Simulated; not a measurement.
A set of 12 reactions (ligand exchange), with CCSD(T)/CBS values in kJ/mol:

```json
{"reaction": "`[SiH3][NH][SbH2]` + `[SiH3][AlH][SH]` → `[SiH3][AlH][S][SiH3]` + `[NH2][SbH2]`", "ΔE": "-4.5"}
{"reaction": "`O=CC(O)[SiH2]O` + H–F → `O[SiH2]F` + `O=CCO`", "ΔE": "-152.6"}
{"reaction": "`[CH3][InH][CH2]Br` + H₂S → `[CH3][InH][SH]` + `CBr`", "ΔE": "-114.3"}
{"reaction": "`B[CH2][AlH][GeH3]` + `CC[SeH]` → `B[Se]CC` + `[CH3][AlH][GeH3]`", "ΔE": "-60.7"}
{"reaction": "`NB(Cl)O[SiH3]` + `O[Si]1(Cl)CO1` → `[SiH3]O[Si]1(Cl)CO1` + `NB(O)Cl`", "ΔE": "-21.3"}
{"reaction": "`[NH2][K]` + CH₃OH → `C[O][K]` + NH₃", "ΔE": "-90.5"}
{"reaction": "`S[SiH2][GaH2]` + `[CH3][AlH][OH]` → `[CH3][AlH][O][SiH2][GaH2]` + H₂S", "ΔE": "-41.3"}
{"reaction": "`C[Si](C)(C)[Al]([F])[F]` + `Cl[Si](Cl)(Cl)[SeH]` → `C[Si](C)(C)[Se][Si](Cl)(Cl)Cl` + `[F][AlH][F]`", "ΔE": "-93.0"}
{"reaction": "`CC(C)[Si]N` + `CNC` → `CN(C)[Si]N` + `CCC`", "ΔE": "-115.7"}
{"reaction": "`CSBO[SiH3]` + `[SiH3]P` → `[SiH3]P[SiH3]` + `CSBO`", "ΔE": "60.1"}
{"reaction": "`FC([SiH3])[SiH2][SiH3]` + `NC(N)S` → `NC(S)N[SiH3]` + `FC[SiH2][SiH3]`", "ΔE": "-61.3"}
{"reaction": "`[F][Sb]([SiH3])[SiH3]` + `C=N[SiH2]N` → `C=N[SiH2]N[SiH3]` + `[F][SbH][SiH3]`", "ΔE": "-17.8"}
```

Program: an electronic-structure code. Geometries: PBE0-D4/def2-TZVP. ΔE: electronic, gas phase. CCSD(T)/CBS adds triple-zeta CCSD(T) − MP2 to the extrapolated MP2 energy (def2 sets, frozen cores). This one scheme is used for every species. Functionals use def2-TZVPP. B3LYP here is the variant with VWN-RPA as its local correlation; programs differ in this. def2 core potentials past Kr. For Br, Ga, Ge, In, K, Sb, Se outer-core shells are correlated without core-valence functions, which leaves a few kJ/mol of doubt a bond. Scalar relativity is left out up to krypton. Each species was taken in one conformer, which may not be the lowest. Close contacts that the SMILES don't draw, and that count in the energies: Br···In 3.07 Å in `[CH3][InH][CH2]Br`.

Question: Give the mean, mean absolute and largest difference (level minus CCSD(T)/CBS, kJ/mol) for: PBE-D4, r2SCAN-D4, B3LYP-D4, B2PLYP, PBE0, B3LYP, HF/def2-TZVPP, CCSD/def2-TZVPP, HF/def2-QZVPP, MP2/def2-QZVPP, SCS-MP2/def2-QZVPP, HF/CBS(def2), MP2/CBS(def2), CCSD/CBS(def2). (Estimate.)

Answer: The calculation gave: 
```json
{"level": "PBE-D4", "mean": "3.1", "mean absolute": "9.9", "largest": "-19.8"}
{"level": "r2SCAN-D4", "mean": "-0.9", "mean absolute": "4.1", "largest": "-9.6"}
{"level": "B3LYP-D4", "mean": "-1.2", "mean absolute": "3.2", "largest": "-9.8"}
{"level": "B2PLYP", "mean": "-1.5", "mean absolute": "5.2", "largest": "12.3"}
{"level": "PBE0", "mean": "1.4", "mean absolute": "7.3", "largest": "24.2"}
{"level": "B3LYP", "mean": "-0.4", "mean absolute": "7.0", "largest": "27.6"}
{"level": "HF/def2-TZVPP", "mean": "-5.9", "mean absolute": "15.4", "largest": "-37.6"}
{"level": "CCSD/def2-TZVPP", "mean": "-0.8", "mean absolute": "4.1", "largest": "-8.2"}
{"level": "HF/def2-QZVPP", "mean": "-6.1", "mean absolute": "16.3", "largest": "-40.0"}
{"level": "MP2/def2-QZVPP", "mean": "-2.3", "mean absolute": "2.9", "largest": "-15.3"}
{"level": "SCS-MP2/def2-QZVPP", "mean": "-2.5", "mean absolute": "4.5", "largest": "-8.1"}
{"level": "HF/CBS(def2)", "mean": "-6.1", "mean absolute": "16.4", "largest": "-40.3"}
{"level": "MP2/CBS(def2)", "mean": "-2.2", "mean absolute": "3.3", "largest": "-17.2"}
{"level": "CCSD/CBS(def2)", "mean": "-0.6", "mean absolute": "2.4", "largest": "-5.9"}
```

The largest T1 diagnostic in the set is 0.014, for `[F][Sb]([SiH3])[SiH3]` (customary mark 0.02).

CCSD(T)/CBS is a level of theory with its own doubt, and the functionals carry their triple-zeta basis error, so these figures describe this set and don't rank the functionals.

Wall times of runs on species here (2 to 18 atoms): PBE-D4/def2-TZVPP single point (47 runs), 0.2 to 81 s each on 2 to 4 threads, plus one NVIDIA H100 GPU for 4 of the runs; r2SCAN-D4/def2-TZVPP single point (47 runs), 0.45 to 19 s each on 2 to 4 threads, plus one NVIDIA H100 GPU for 4 of the runs; B3LYP-D4/def2-TZVPP single point (47 runs), 0.25 to 14 s each on 2 to 4 threads, plus one NVIDIA H100 GPU for 4 of the runs; MP2/def2-QZVPP single point (40 runs), 3.9 to 40 s each on 2 to 4 threads, plus one NVIDIA H100 GPU for 5 of the runs; PBE0-D4/def2-TZVP relaxation (47 runs), 0.6 s to 1.9 min each on 2 to 4 threads, plus one NVIDIA H100 GPU for 4 of the runs; PBE0-D4/def2-TZVP vibrational analysis (39 runs), 1.2 s to 6 min each on 2 to 4 threads, plus one NVIDIA H100 GPU for 2 of the runs. They ran on various AMD EPYC, Arm Neoverse and Intel Xeon processors (where recorded). Some hosts and some GPUs were shared, and the program was a development build.
